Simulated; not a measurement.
Problem. Neutral darmstadtium is in [Rn] 5f14 6d10. Method: non-relativistic Kohn-Sham, PBE, spin-polarised, spherical densities, point nucleus; computed with a radial shooting solver on a logarithmic mesh with Libxc functionals. Open shells are filled with parallel spins first. One electron is removed from 6p, 5f, 6d, 6s in turn, with full relaxation. Which removal costs least, and what does each cost?

Solution. 6d 9.760 eV; 6p 46.134 eV; 6s 70.363 eV; 5f 79.020 eV. The 6d electron leaves first.

Run times: 5 timed runs behind this took 0.27 to 0.44 s of wall time each (median 0.28 s), on one thread (processor not recorded).
